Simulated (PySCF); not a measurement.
# Electronic structure of At (astatine, neutral) at the LC-wPBE level

Configuration: [Xe] 4f14 5d10 6s2 6p5, 2P determinant. Calculation: PySCF 2.14, in aug-cc-pVTZ-PP with ECP60MDF; a scalar-relativistic core potential.

| Item | Value |
| --- | --- |
| Total energy | -262.5184 hartree |
| One-electron energy | -454.8697 hartree |
| Hartree (Coulomb) energy | 211.8524 hartree |
| Exchange-correlation energy | -19.5012 hartree |
| ⟨S²⟩ | 0.7542 |
| ⟨L²⟩ | 2.024 |
| Sum of ⟨r⟩ | 35.50 bohr |
| Sum of ⟨r²⟩ | 69.10 bohr² |
| Traceless quadrupole moment −½Σ⟨3z² − r²⟩ along its main axis | 2.82 e·bohr² |

| shell | electrons | mean orbital energy (eV) | spread (eV) | rms radius, mean of both spins (bohr) |
| --- | --- | --- | --- | --- |
| 5s α | 1 | -191.94 | 0 | 0.847 |
| 5s β | 1 | -191.87 | 0 | 0.847 |
| 5p α | 3 | -123.69 | 0.592 | 0.959 |
| 5p β | 3 | -123.62 | 0.467 | 0.959 |
| 5d α | 5 | -44.612 | 0.713 | 1.21 |
| 5d β | 5 | -44.474 | 0.456 | 1.21 |
| 6s α | 1 | -24.983 | 0 | 2.12 |
| 6s β | 1 | -23.780 | 0 | 2.12 |
| 6p α | 3 | -10.700 | 1.174 | 2.78 |
| 6p β | 2 | -9.983 | 0 | 2.78 |

Energies and moments cover only the electrons outside the core potential. Spin-orbit coupling, absent here, splits the open shell strongly.
